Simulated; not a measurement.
`O=[CH][InH2]` + `OC(F)(F)F` → `O=COC(F)(F)F` + `[InH3]` at 600 K and 1 bar (substitution at a C–In bond).

Computed with an electronic-structure code on PBE0-D4/def2-TZVP structures; ΔE is electronic, products minus reactants. CBS: MP2 limit from def2 TZ/QZ plus the TZ coupled-cluster correction, frozen cores. def2 core potentials past Kr. For In outer-core shells are correlated without core-valence functions, which leaves a few kJ/mol of doubt a bond. One conformer a species, not always the lowest.

| species | CCSD(T)/CBS energy (Eh) | H − E (kJ/mol) | S (J/(mol·K)) |
| --- | --- | --- | --- |
| `O=[CH][InH2]` | -304.76964 | 117.1 | 373.2 |
| `OC(F)(F)F` | -413.21409 | 116.8 | 349.1 |
| `O=COC(F)(F)F` | -526.42431 | 155.6 | 408.4 |
| `[InH3]` | -191.56739 | 71.1 | 266.1 |

H − E and S are ideal-gas, rigid-rotor, harmonic terms from PBE0-D4/def2-TZVP, for one conformer and one mirror image of each species. 1 Eh = 2625.50 kJ/mol, R = 8.31446 J/(mol·K).

**Question.** By hand: ΔE, ΔH, ΔS and ΔG.

**Answer.** ΔE = (-526.42431) + (-191.56739) − (-304.76964) − (-413.21409) = -0.00797 Eh = -20.9 kJ/mol. Δ(H − E) = 155.6 + 71.1 − 117.1 − 116.8 = -7.2, so ΔH = -28.1 kJ/mol. ΔS = 408.4 + 266.1 − 373.2 − 349.1 = -47.8 J/(mol·K). ΔG = -28.1 − 600 × (-47.8)/1000 = 0.6 kJ/mol.

**Question.** By hand: the equilibrium constant, and the temperature at which ΔG would vanish if ΔH and ΔS stayed fixed.

**Answer.** log₁₀ K = −ΔG/(RT ln 10) = -0.1. ΔG = 0 at ΔH/ΔS = 588 K.

TΔS isn't small against ΔH here. The sign of ΔG lies within the doubt. A doubt of 5 kJ/mol in ΔE shifts log₁₀ K by 0.4 here. Other conformers and mirror images would add mixing entropy, several J/(mol·K) or more a flexible species. These are equilibria of isolated gas molecules and say nothing of rates. Largest T1 diagnostic: 0.017 (customary marks: 0.02 for closed shells, 0.045 for open ones).

Wall-clock times of runs on species here (4 to 8 atoms): PBE0-D4/def2-TZVP relaxation (4 runs), 6.5 to 22 s each; PBE0-D4/def2-TZVP vibrational analysis (4 runs), 30 to 60 s each. They ran on 2 to 4 threads of AMD EPYC 9R45 or Arm Neoverse V1 (where recorded). Some hosts were shared, so the times are rough. The program was a development build.
